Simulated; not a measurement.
Gd III, configuration [Xe] 4f7 5d1 (the NIST ground configuration).

All-electron calculation, scalar-relativistic Kohn-Sham, XLYP, spin-polarised, spherical densities, finite nucleus; open shells are filled with parallel spins first (spin-orbit coupling, left out, can overturn this in heavy ions); Fermi nuclear charge, rms radius 5.1569 fm. Program: a radial shooting solver on a logarithmic mesh with Libxc functionals.

Energy parts (Ry):
| part | energy |
|---|---|
| total | -22543.0198 |
| kinetic | 24204.0184 |
| electron-nucleus | -54923.8273 |
| Hartree | 8677.1637 |
| exchange-correlation | -500.3746 |

Orbitals (lengths in bohr, moments of r in powers of bohr):
orbital  occ.  eigenvalue (Ry)      <r^2>
1s down     1        -3683.579  0.0006548
1s up       1        -3683.579  0.0006548
2s up       1        -609.0077    0.01027
2s down     1        -609.0014    0.01027
2p up       3        -542.1239   0.008280
2p down     3        -542.1194   0.008280
3s up       1        -135.8001    0.06830
3s down     1        -135.6091    0.06818
3p up       3        -115.0763    0.06849
3p down     3        -114.8861    0.06834
3d up       5        -87.67835    0.05756
3d down     5        -87.53113    0.05738
4s up       1        -28.28291     0.3450
4s down     1        -27.82913     0.3452
4p up       3        -21.45053     0.3895
4p down     3        -21.00189     0.3900
4d up       5        -11.99638     0.4689
4d down     5        -11.55578     0.4712
5s up       1         -4.74337      1.972
5s down     1         -4.50171      2.030
5p up       3         -3.06905      2.700
5p down     3         -2.87761      2.818
4f up       7         -1.77097     0.9388
4f down     0         -1.37956      1.075
5d up       1         -1.15220      6.452
5d down     0         -1.05918      7.186

The highest occupied level is 5d up at -15.677 eV. The configuration is held as typed, so some empty levels lie below it. The electron density at the nucleus is 6.586e+05 e/bohr^3 (large components only). The density falls to 0.001 e/bohr^3 at r = 3.70 bohr. Summed over all electrons, <r^2> = 42.50 bohr^2, which gives a Langevin (diamagnetic) susceptibility term of -33.7 x 10^-6 cm^3/mol. Spin moment in Bohr magnetons: 8. For comparison, the ionisation energy in NIST's Atomic Spectra Database is 20.54 eV (semi-empirical). In exact Kohn-Sham theory the highest level is minus the ionisation energy, but local and semilocal functionals leave it too shallow, through self-interaction and a potential that decays too fast; potentials with the right tail come closer. The spin density at the nucleus is -0.97 e/bohr^3 (1s 0.00, 2s -1.11, 3s -15.97, 4s 2.71, 5s 13.40).

Timing: the run behind this took 0.47 s of wall time on one thread (processor not recorded).
